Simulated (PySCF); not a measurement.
Isomers of C2H12SSi4, one GFN2-xTB conformer each. Single-point energies are computed at PBE0/pcSseg-1 (PySCF, gas phase, no added dispersion term), electronic only.

Question: Rank them by PBE0/pcSseg-1 energy, lowest first (kcal/mol).
A. `[CH3:1][S:2][Si@@H:3]1[SiH2:4][SiH2:5][Si@@H:6]1[CH3:7]` with C1–S2–Si3–Si4 -69°
B. `[CH3:1][S:2][Si@H:3]1[SiH2:4][Si@@H:5]([CH3:6])[SiH2:7]1` with C1–S2–Si3–Si4 -49°, S2–Si3–Si4–Si5 109°, Si3–Si4–Si5–C6 -110°, Si4–Si5–Si7–Si3 -6°, S2–Si3–Si7–Si5 -110°
C. `[CH2:1]=[CH:2][SiH2:3][SiH2:4][S:5][SiH2:6][SiH3:7]` with C1–C2–Si3–Si4 -5°, C2–Si3–Si4–S5 -172°, Si3–Si4–S5–Si6 59°, Si4–S5–Si6–Si7 45°
D. `[CH2:1]=[CH:2][Si:3]([SiH3:4])([SiH3:5])[S:6][SiH3:7]` with C1–C2–Si3–Si4 115°, C2–Si3–S6–Si7 179°
E. `[CH3:1][S:2][Si@@H:3]1[SiH2:4][SiH2:5][Si@H:6]1[CH3:7]` with C1–S2–Si3–Si4 49°, S2–Si3–Si4–Si5 -106°, Si3–Si4–Si5–Si6 -8°, Si4–Si5–Si6–C7 -103°, S2–Si3–Si6–Si5 105°

Answer: A (0.0), B (0.9), E (1.2), D (13.1), C (16.7).

As drawn, the lowest has a four-membered ring, which the highest lacks; the highest has a C=C bond outside aromatic rings, which the lowest lacks. Neighbours under 2.5 kcal/mol apart (CS[Si@@H]1[SiH2][SiH2][Si@@H]1C and CS[Si@H]1[SiH2][Si@@H](C)[SiH2]1; CS[Si@H]1[SiH2][Si@@H](C)[SiH2]1 and CS[Si@@H]1[SiH2][SiH2][Si@H]1C) can change places with a better method, another conformer or zero-point energy. CS[Si@@H]1[SiH2][SiH2][Si@@H]1C and CS[Si@@H]1[SiH2][SiH2][Si@H]1C are stereoisomers, 1.2 kcal/mol apart in the conformers taken. GFN2-xTB itself gives, in the same order: 27.4, 26.9, 26.3, 0.0, 0.2. GFN2-xTB puts C=C[Si]([SiH3])([SiH3])S[SiH3] lowest instead; measured from each level's own lowest isomer, the values differ by up to 27.4 kcal/mol (CS[Si@@H]1[SiH2][SiH2][Si@@H]1C: 27.4 against 0.0).

Which frontier levels, dipoles and rotational constants go with these structures?

```
                          SMILES  HOMO (eV, PBE0/pcSseg-1)  LUMO (eV)  dipole (D)        A, B, C (MHz)
 CS[Si@@H]1[SiH2][SiH2][Si@@H]1C                     -6.58      -1.63        0.50   1267, 779.9, 557.9
CS[Si@H]1[SiH2][Si@@H](C)[SiH2]1                     -6.47      -1.80        2.19   1331, 681.6, 679.5
  CS[Si@@H]1[SiH2][SiH2][Si@H]1C                     -6.42      -1.77        1.72   1241, 758.6, 628.9
  C=C[Si]([SiH3])([SiH3])S[SiH3]                     -7.04      -0.92        0.81  940.9, 699.9, 695.2
    C=C[SiH2][SiH2]S[SiH2][SiH3]                     -7.05      -0.98        2.14   1367, 534.8, 457.7
```

As an exercise, what shares would exp(−E/RT) give at 1000 K from these electronic energies alone (no entropy, no degeneracies)?

RT = 1.987 kcal/mol: CS[Si@@H]1[SiH2][SiH2][Si@@H]1C 45.8 %, CS[Si@H]1[SiH2][Si@@H](C)[SiH2]1 28.8 %, CS[Si@@H]1[SiH2][SiH2][Si@H]1C 25.3 %, C=C[Si]([SiH3])([SiH3])S[SiH3] 0.1 %, C=C[SiH2][SiH2]S[SiH2][SiH3] under 0.1 %.

Run times: 5 timed runs behind this (PBE0/pcSseg-1 NMR shielding; inputs of 19 atoms) took 44 to 82 s of wall time each (median 61 s), on one thread of Arm Neoverse N1 or Arm Neoverse V2. The hosts were shared with other jobs, which can slow a run.
